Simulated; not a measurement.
Cartesian coordinates (Å):
SMILES: CB(C)C
```xyz
13

C     -1.0925    -1.1260     0.1374
B     -0.0056     0.0048     0.0031
C     -0.4286     1.5194    -0.0007
C      1.5129    -0.3856    -0.1328
H     -0.8441    -1.7857     0.9881
H     -1.0538    -1.7900    -0.7445
H     -2.1273    -0.7775     0.2632
H     -0.8801     1.7233    -0.9916
H     -1.2272     1.7431     0.7244
H      0.3934     2.2383     0.1287
H      2.0517     0.2521    -0.8522
H      1.9908    -0.1745     0.8436
H      1.7105    -1.4416    -0.3667
```
Charge 0, spin multiplicity 1.

All values below come from frozen-core CCSD(T)/cc-pVTZ // PBE-D3(BJ)/def2-TZVP run with an electronic-structure code.

| Quantity | Value |
|---|---|
| HF energy | -143.59528 Ha |
| MP2 correlation energy | -0.64083 Ha |

Estimate the CCSD correlation energy, the (T) correction, the total energy and the T1 diagnostic.


```
Quantity                        Result
-----------------------  -------------
CCSD correlation energy    -0.69221 Ha
(T) correction             -0.02567 Ha
CCSD(T) total energy     -144.31317 Ha
T1 diagnostic                    0.009
```
